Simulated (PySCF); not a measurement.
Isomers of C7H16N2Si, from PBE0-D3(BJ)/def2-SVP geometry optimisation, gas phase in PySCF 2.14.0. One conformer each, no zero-point energy, no frequencies.

Task: Which isomer lies lowest at this level?
A. `[CH3:1][CH:2]([CH3:3])[C:4]1=[N:5][N:6]([CH3:7])[CH2:8][C@H:9]1[SiH3:10]` with C1–C2–C4–N5 0°, C4–N5–N6–C7 154°, N5–N6–C8–C9 -30°, N6–C8–C9–Si10 -90°, C2–C4–C9–C8 166°: A = 1261, B = 960.1, C = 657.4 MHz, dipole 1.66 D
B. `[CH2:1]1[CH2:2][CH2:3][CH:4]([SiH:5]2[NH:6][CH2:7][CH2:8][NH:9]2)[CH2:10]1` with C3–C4–Si5–N6 172°, C10–C1–C2–C3 -1°, C1–C2–C3–C4 -24°, C2–C3–C4–Si5 163°, C4–Si5–N6–C7 -134°: A = 2870, B = 604.8, C = 540.2 MHz, dipole 0.68 D
C. `[CH3:1][CH:2]([CH3:3])[C:4]1=[N:5][N:6]([SiH3:7])[CH2:8][C@@H:9]1[CH3:10]` with C1–C2–C4–N5 -52°, C4–N5–N6–Si7 -172°, N5–N6–C8–C9 20°, N6–C8–C9–C10 100°, C2–C4–C9–C8 -171°: A = 1613, B = 757.4, C = 601.3 MHz, dipole 2.24 D
D. `[CH3:1][C@H:2]1[CH2:3][CH2:4][N:5]([SiH3:6])[N:7]1[CH:8]1[CH2:9][CH2:10]1` with N5–N7–C8–C9 156°, C1–C2–C3–C4 93°, C2–C3–C4–N5 7°, C3–C4–N5–Si6 -138°, C4–N5–N7–C8 88°: A = 1314, B = 1060, C = 787.9 MHz, dipole 1.87 D

Result: B. That is `C1CCC([SiH]2NCCN2)C1`, 42.2 kcal/mol below the next.

| SMILES | mapped SMILES | E (Eh) | relative (kcal/mol) | relative (kJ/mol) | dipole (D) |
| --- | --- | --- | --- | --- | --- |
| C1CCC([SiH]2NCCN2)C1 | [CH2:1]1[CH2:2][CH2:3][CH:4]([SiH:5]2[NH:6][CH2:7][CH2:8][NH:9]2)[CH2:10]1 | -674.49729 | 0.0 | 0.0 | 0.68 |
| CC(C)C1=NN([SiH3])C[C@@H]1C | [CH3:1][CH:2]([CH3:3])[C:4]1=[N:5][N:6]([SiH3:7])[CH2:8][C@@H:9]1[CH3:10] | -674.42997 | 42.2 | 176.8 | 2.24 |
| CC(C)C1=NN(C)C[C@H]1[SiH3] | [CH3:1][CH:2]([CH3:3])[C:4]1=[N:5][N:6]([CH3:7])[CH2:8][C@H:9]1[SiH3:10] | -674.41141 | 53.9 | 225.5 | 1.66 |
| C[C@H]1CCN([SiH3])N1C1CC1 | [CH3:1][C@H:2]1[CH2:3][CH2:4][N:5]([SiH3:6])[N:7]1[CH:8]1[CH2:9][CH2:10]1 | -674.39162 | 66.3 | 277.4 | 1.87 |

As drawn, the lowest has an N–H bond and an Si–C bond, which the highest lacks; the highest has a three-membered ring and an N–N linkage, which the lowest lacks.

Run times: 4 timed runs behind this (PBE0-D3(BJ)/def2-SVP geometry optimisation; inputs of 26 atoms) took 6.7 to 10 min of wall time each, on one thread of various Arm Neoverse and Intel Xeon processors. The hosts were shared with other jobs.
